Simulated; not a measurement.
A set of 12 reactions (redistribution), with CCSD(T)/CBS values in kJ/mol:

| reaction | ΔE |
| --- | --- |
| `C[O][Ti]([OH])([F])[F]` + `[SiH3][O][Ga]([Cl])[Cl]` → `C[O][Ti]([OH])([F])[O][SiH3]` + `[F][Ga]([Cl])[Cl]` | 12.7 |
| `CB(O)Br` + `C[NH][In]([Cl])[Cl]` → `CNB(C)O` + `[Cl][In]([Cl])[Br]` | -128.4 |
| `B[S][GaH][Cl]` + `BO` → `[OH][GaH][Cl]` + `BSB` | 90.6 |
| `[NH2][ZnH]` + `N=C1O[SiH]1O` → `[NH2][Zn][OH]` + `N=C1O[SiH2]1` | 78.9 |
| `C[N](C)[Hf]([Br])([N](C)C)[N](C)C` + `[CH3][In]([OH])[Cl]` → `C[N](C)[Hf]([OH])([N](C)C)[N](C)C` + `[CH3][In]([Cl])[Br]` | -38.9 |
| `C[SiH](F)CCl` + `ClB1CS1` → `C[SiH](Cl)CCl` + `FB1CS1` | 1.4 |
| `[CH3][Ge]([F])([SiH3])[Cl]` + `[SH][Al]([Br])[Br]` → `[F][Ge]([SiH3])([SH])[Cl]` + `[CH3][Al]([Br])[Br]` | 54.9 |
| `O=CO[SiH2]CO` + `N[SiH2]F` → `N[SiH2]CO` + `O=CO[SiH2]F` | 12.6 |
| `C[Se][Ti]([F])([F])[Se]C` + `O[BH][AlH2]` → `C[Se][BH][AlH2]` + `C[Se][Ti]([OH])([F])[F]` | 0.3 |
| `C[CH](C)[Mg][NH2]` + `C[N](C)[GeH]` → `C[N](C)[Mg][NH2]` + `C[CH](C)[GeH]` | 28.1 |
| `BB1CN1` + `C=N[SiH2]F` → `FB1CN1` + `B[SiH2]N=C` | 65.7 |
| `CB(O)Br` + `CO[Si]O` → `COB(O)Br` + `C[Si]O` | 46.9 |

Isolated molecules relaxed with PBE0-D4/def2-TZVP; ΔE leaves out vibrations. CCSD(T)/CBS adds triple-zeta CCSD(T) − MP2 to the extrapolated MP2 energy (def2 sets, frozen cores). This one scheme is used for every species. Functionals use def2-TZVPP. B3LYP here is the variant with VWN-RPA as its local correlation; programs differ in this. def2 core potentials past Kr. For Br, Ga, Ge, Hf, In, Mg, Se, Ti outer-core shells are correlated without core-valence functions, which leaves a few kJ/mol of doubt a bond. Scalar relativity is left out up to krypton. One conformer a species, not always the lowest.

Q: Give the mean, mean absolute and largest difference (level minus CCSD(T)/CBS, kJ/mol) for: PBE-D4, B3LYP-D4, ωB97X-V, ωB97M-V, B2PLYP, PBE, PBE0, B3LYP, HF/def2-TZVPP, MP2/def2-TZVPP, CCSD/def2-TZVPP, HF/def2-QZVPP, HF/CBS(def2), MP2/CBS(def2). (An estimate is asked.)

A: Computed: 
| level | mean | mean absolute | largest |
| --- | --- | --- | --- |
| PBE-D4 | -1.5 | 4.6 | 10.8 |
| B3LYP-D4 | -1.1 | 4.5 | -12.3 |
| ωB97X-V | -1.8 | 4.1 | -9.7 |
| ωB97M-V | -1.0 | 4.5 | 12.5 |
| B2PLYP | 0.5 | 3.1 | 6.3 |
| PBE | -1.8 | 4.7 | 11.7 |
| PBE0 | -2.6 | 4.9 | -10.8 |
| B3LYP | -1.7 | 4.3 | -13.8 |
| HF/def2-TZVPP | -5.2 | 9.2 | -27.5 |
| MP2/def2-TZVPP | 2.6 | 3.1 | 8.9 |
| CCSD/def2-TZVPP | -1.5 | 2.9 | -7.7 |
| HF/def2-QZVPP | -5.4 | 8.6 | -27.7 |
| HF/CBS(def2) | -5.5 | 8.5 | -27.7 |
| MP2/CBS(def2) | 2.5 | 2.9 | 9.7 |

The largest T1 diagnostic in the set is 0.023, for `C[O][Ti]([OH])([F])[F]` (customary mark 0.02).

CCSD(T)/CBS is a level of theory with its own doubt, and the functionals carry their triple-zeta basis error, so these figures describe this set and don't rank the functionals.

Wall times of runs on species here (4 to 30 atoms): PBE-D4/def2-TZVPP single point (47 runs), 0.7 to 7.5 s each on 2 to 11 threads, plus one NVIDIA H100 GPU for 7 of the runs; CCSD(T)/def2-QZVPP single point (3 runs), 4.2 to 37 s each on 2 threads, plus one NVIDIA H100 GPU for 2 of the runs; MP2/def2-QZVPP single point (42 runs), 3 to 33 s each on 2 to 11 threads, plus one NVIDIA H100 GPU for 7 of the runs; PBE0-D4/def2-TZVP vibrational analysis (37 runs), 13 s to 3.6 min each on 2 to 4 threads, plus one NVIDIA H100 GPU for 3 of the runs. They ran on various AMD EPYC, Arm Neoverse and Intel Xeon processors (where recorded). Some hosts and some GPUs were shared, so the times are rough. The program was a development build.
